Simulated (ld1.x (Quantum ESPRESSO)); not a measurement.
LDA (PZ) PAW dataset for Bi (Z = 83), scalar-relativistic all-electron reference.

ld1.x (Quantum ESPRESSO) 7.5 input, shortened:

```
&input
   title='Bi', zed=83., rel=1, dft='PZ', iswitch=3,
   config='[Xe] 4f14 5d10 6s2 6p3'
 /
 &inputp
   pseudotype=3, lpaw=.true., tm=.true., lloc=-1, rcloc=2.20,
   nlcc=.true., new_core_ps=.true.,
   which_augfun='BESSEL', rmatch_augfun=0.70
 /
4
6S  1  0   2.00   0.00  0.85  0.95  0.0
6S  1  0   0.00   0.30  0.85  0.95  0.0
6P  2  1   3.00   0.00  1.90  2.60  0.0
6P  2  1   0.00   0.75  1.90  2.60  0.0
 &test
   configts(1)='6s2 6p3'
 /
```

Question: Does this generation succeed?

Answer: No. ld1.x (Quantum ESPRESSO) 7.5 stopped with "new_paw_hamiltonian: negative rho": the spherical valence density built from the smooth waves and the augmentation charge turned negative at some radius. The 6s radius of 0.95 bohr lies inside the outermost node of the all-electron wave at 0.98 bohr.

Time and hardware: the calculation behind this lasted 0.2 s of wall time on one thread (processor not recorded).
